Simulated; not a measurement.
Polarisabilities and homonuclear dispersion coefficients (atomic units). All-electron calculation, scalar-relativistic Kohn-Sham, LB94 model potential, spin-unpolarised, spherical densities, finite nucleus; Fermi nuclear charge, rms radius of each element as measured or else 0.836 A^(1/3) + 0.57 fm. Program: a radial shooting solver on a logarithmic mesh with Libxc functionals. Response by self-consistent Sternheimer equations with the Hartree and adiabatic LDA kernel, the relativistic mass of each level held fixed and spin-orbit coupling left out. For heavy and open-shell atoms this level of theory can miss by tens of per cent. "Uncoupled" leaves out the induced potential. Quadrupole and octupole values are given only where no p, d or f shell is open.

species  configuration  alpha1 (bohr^3)  alpha1, uncoupled  alpha2 (bohr^5)  alpha3 (bohr^7)     C6     C8  recommended alpha1
Ac+           [Rn] 7s2            83.08              142.9             2788            28710   1111  89680                   -
N         [He] 2s2 2p3            7.508              9.713                -                -  25.23      -         7.4 +/- 0.2
Mo+           [Kr] 4d5            18.91              28.54                -                -  121.2      -                   -
Hf2+     [Xe] 4f14 5d2            11.81              17.30                -                -  62.36      -                   -
Zn       [Ar] 3d10 4s2            28.20              49.66            189.3             2353  179.8   6855       38.67 +/- 0.3
Mo3+          [Kr] 4d3            5.683              8.234                -                -  25.57      -                   -
Mn        [Ar] 3d5 4s2            49.69              90.81                -                -  413.3      -            68 +/- 9
He                [He]            1.390              1.524            2.562            11.08  1.468  14.69   1.38375 +/- 2e-05
Bk        [Rn] 5f9 7s2            91.00              167.2                -                -   1204      -          125 +/- 25
Nd2+          [Xe] 4f4            10.93              23.85                -                -  63.34      -                   -

Recommended values: Schwerdtfeger and Nagle, table of static dipole polarisabilities (2023 update), measured or computed.

Beside tabulated values, note that spin-unpolarised runs miss the spin-polarisation part of the exchange energy of open shells.

Cost: 10 timed runs behind this took 0.13 to 7.8 s of wall time each (median 1.1 s), on one thread (processor not recorded).
